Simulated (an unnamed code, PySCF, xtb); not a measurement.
Reaction R1 → P1 + P2, each structure at its B3LYP-D3(BJ)/def2-TZVP stationary point, reached from a drawn start (curvature not checked).
R1, ClH5OSi (SMILES O.[SiH3]Cl) (charge 0, multiplicity 1):
```xyz
8

Si    -0.0249    -0.0500     1.0455
Cl     0.0818    -0.1310     3.1292
H      1.3705    -0.0371     0.5716
H     -0.7390     1.1951     0.7201
H     -0.7494    -1.2595     0.6240
O     -0.2410     0.0672    -1.7451
H      0.1152     0.8738    -2.1331
H      0.1868    -0.6585    -2.2123
```
P1: HCl (SMILES Cl), charge 0, multiplicity 1.
P2: H4OSi (SMILES O[SiH3]), charge 0, multiplicity 1.

| level | reaction energy (kcal/mol) | minus MP2/CBS(aug-cc-pV(T+d)Z, aug-cc-pV(Q+d)Z) + ΔCCSD(T)/aug-cc-pV(T+d)Z |
|---|---|---|
| GFN2-xTB | -1.70 | -8.10 |
| HF/aug-cc-pV(D+d)Z | 5.93 | -0.47 |
| HF/aug-cc-pV(Q+d)Z | 2.19 | -4.21 |
| SVWN5/def2-TZVPPD | 9.29 | 2.89 |
| PBE/def2-TZVPPD | 7.28 | 0.88 |
| PBE-D3(BJ)/def2-TZVPPD | 8.44 | 2.04 |
| PBE-D4/def2-TZVPPD | 8.36 | 1.95 |
| BLYP/def2-TZVPPD | 3.77 | -2.63 |
| BLYP-D3(BJ)/def2-TZVPPD | 6.31 | -0.09 |
| BLYP-D4/def2-TZVPPD | 5.96 | -0.44 |
| revPBE/def2-TZVPPD | 5.69 | -0.71 |
| revPBE-D3(BJ)/def2-TZVPPD | 8.21 | 1.80 |
| r2SCAN/def2-TZVPPD | 6.78 | 0.38 |
| r2SCAN-D4/def2-TZVPPD | 7.07 | 0.67 |
| B3LYP/def2-TZVPPD | 4.28 | -2.12 |
| B3LYP-D3(BJ)/def2-TZVPPD | 6.41 | 0.00 |
| B3LYP-D4/def2-TZVPPD | 6.01 | -0.39 |
| PBE0/def2-TZVPPD | 7.06 | 0.66 |
| PBE0-D3(BJ)/def2-TZVPPD | 8.16 | 1.76 |
| PBE0-D4/def2-TZVPPD | 8.00 | 1.60 |
| BHLYP/def2-TZVPPD | 4.43 | -1.98 |
| BHLYP-D3(BJ)/def2-TZVPPD | 6.24 | -0.16 |
| BHLYP-D4/def2-TZVPPD | 5.95 | -0.45 |
| CAM-B3LYP/def2-TZVPPD | 4.32 | -2.08 |
| CAM-B3LYP-D3(BJ)/def2-TZVPPD | 5.44 | -0.96 |
| CAM-B3LYP-D4/def2-TZVPPD | 5.31 | -1.09 |
| wB97X-V/def2-TZVPPD | 6.60 | 0.20 |
| wB97M-V/def2-TZVPPD | 7.09 | 0.69 |
| B2PLYP/def2-TZVPPD | 5.05 | -1.35 |
| B2PLYP-D3(BJ)/def2-TZVPPD | 6.16 | -0.24 |
| B2PLYP-D4/def2-TZVPPD | 5.82 | -0.59 |
| MP2/aug-cc-pV(T+d)Z | 6.35 | -0.05 |
| MP2/aug-cc-pV(Q+d)Z | 6.66 | 0.25 |
| MP2/CBS(aug-cc-pV(T+d)Z, aug-cc-pV(Q+d)Z) | 7.07 | 0.67 |
| SCS-MP2/aug-cc-pV(T+d)Z | 4.98 | -1.42 |
| SCS-MP2/aug-cc-pV(Q+d)Z | 5.30 | -1.10 |
| CCSD/aug-cc-pV(D+d)Z | 7.63 | 1.22 |
| CCSD/aug-cc-pV(T+d)Z | 5.03 | -1.38 |
| CCSD(T)/aug-cc-pV(T+d)Z | 5.68 | -0.72 |
| MP2/CBS(aug-cc-pV(T+d)Z, aug-cc-pV(Q+d)Z) + ΔCCSD(T)/aug-cc-pV(T+d)Z | 6.40 | 0.00 |

 The comparison column counts from a level with limits of its own.

P less R. No zero-point or thermal terms. One arrangement of each flexible species, with no search for the lowest. No counterpoise correction.

Correlated levels freeze the cores. CBS: X⁻³ extrapolation of the correlation energy, Hartree–Fock from the larger set.

Run with the unnamed code (Gaussian orbitals); PySCF for the D3/D4 terms; xtb for the GFN methods. Each number belongs to the level named beside it.

The unnamed code is a quantum-chemistry and plane-wave program.
